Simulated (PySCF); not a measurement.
Isomers of C4H5N3.

All values: PBE0/pcSseg-1 (PySCF) at GFN2-xTB geometries, gas phase, one conformer each.

Problem. Rank by HOMO energy, lowest first.
A. `[CH2:1]=[CH:2][n:3]1[n:4][cH:5][cH:6][n:7]1` with C1–C2–N3–N4 180°
B. `n1cnc(C)cn1`
C. `[CH2:1]=[CH:2][n:3]1[cH:4][cH:5][n:6][n:7]1` with C1–C2–N3–C4 180°
D. `[CH2:1]=[N:2][c:3]1[n:4][cH:5][cH:6][nH:7]1` with C1–N2–C3–N4 0°

Solution. C (-7.37 eV), A (-7.12 eV), B (-6.83 eV), D (-6.45 eV).

Problem. Rank by the lowest IAO charge on any atom, lowest value first.
A. `[CH2:1]=[CH:2][c:3]1[cH:4][n:5][n:6][nH:7]1` with C1–C2–C3–C4 0°
B. `[CH2:1]=[CH:2][n:3]1[n:4][cH:5][cH:6][n:7]1` with C1–C2–N3–N4 180°
C. `n1ncc(C)cn1`
D. `[CH2:1]=[N:2][c:3]1[n:4][cH:5][cH:6][nH:7]1` with C1–N2–C3–N4 0°

Solution. C (-0.433 e), D (-0.352 e), B (-0.329 e), A (-0.295 e).

Problem. Rank by the lowest Hirshfeld charge on any atom, highest value first.
A. `[CH2:1]=[CH:2][n:3]1[n:4][cH:5][cH:6][n:7]1` with C1–C2–N3–N4 180°
B. `[CH2:1]=[CH:2][c:3]1[cH:4][n:5][n:6][nH:7]1` with C1–C2–C3–C4 0°
C. `[CH2:1]=[N:2][c:3]1[n:4][cH:5][cH:6][nH:7]1` with C1–N2–C3–N4 0°
D. `Cc1cnnnc1`

Solution. D (-0.107 e), A (-0.129 e), B (-0.140 e), C (-0.208 e).

All values together:

| SMILES | μ (D) | HOMO (eV) | LUMO (eV) | lowest IAO charge (e) | highest IAO charge (e) | lowest Hirshfeld charge (e) | highest Hirshfeld charge (e) |
| --- | --- | --- | --- | --- | --- | --- | --- |
| C=Cc1ncn[nH]1 | 2.87 | -7.09 | -1.22 | -0.357 (N) | +0.305 (H) | -0.205 (N) | +0.164 (H) |
| Cc1ccnnn1 | 5.34 | -7.02 | -1.82 | -0.440 (C) | +0.175 (H) | -0.114 (C) | +0.083 (C) |
| C=Cn1ccnn1 | 4.21 | -7.37 | -1.18 | -0.318 (C) | +0.182 (H) | -0.133 (N) | +0.071 (H) |
| C=Cn1nccn1 | 0.31 | -7.12 | -1.13 | -0.329 (C) | +0.181 (H) | -0.129 (N) | +0.100 (N) |
| C=Cc1cnn[nH]1 | 4.60 | -7.01 | -1.32 | -0.295 (C) | +0.306 (H) | -0.140 (N) | +0.167 (H) |
| Cc1cnnnc1 | 5.78 | -7.06 | -1.71 | -0.433 (C) | +0.170 (H) | -0.107 (C/N) | +0.065 (H) |
| C=Nc1ncc[nH]1 | 2.01 | -6.45 | -1.22 | -0.352 (N) | +0.302 (H) | -0.208 (N) | +0.160 (H) |
| Cc1cnncn1 | 3.43 | -6.83 | -1.87 | -0.443 (C) | +0.175 (H) | -0.149 (N) | +0.091 (C) |

Conformers: `[CH2:1]=[CH:2][c:3]1[n:4][cH:5][n:6][nH:7]1` with C1–C2–C3–N4 0°; `[CH2:1]=[CH:2][n:3]1[cH:4][cH:5][n:6][n:7]1` with C1–C2–N3–C4 180°; `[CH2:1]=[CH:2][n:3]1[n:4][cH:5][cH:6][n:7]1` with C1–C2–N3–N4 180°; `[CH2:1]=[CH:2][c:3]1[cH:4][n:5][n:6][nH:7]1` with C1–C2–C3–C4 0°; `[CH2:1]=[N:2][c:3]1[n:4][cH:5][cH:6][nH:7]1` with C1–N2–C3–N4 0°.

Cost: 8 timed runs behind this (PBE0/pcSseg-1 NMR shielding; inputs of 12 atoms) needed 14 to 49 s of wall time each (median 17 s), on one thread of various Arm Neoverse and Intel Xeon processors (where recorded). Some hosts were shared with other jobs.
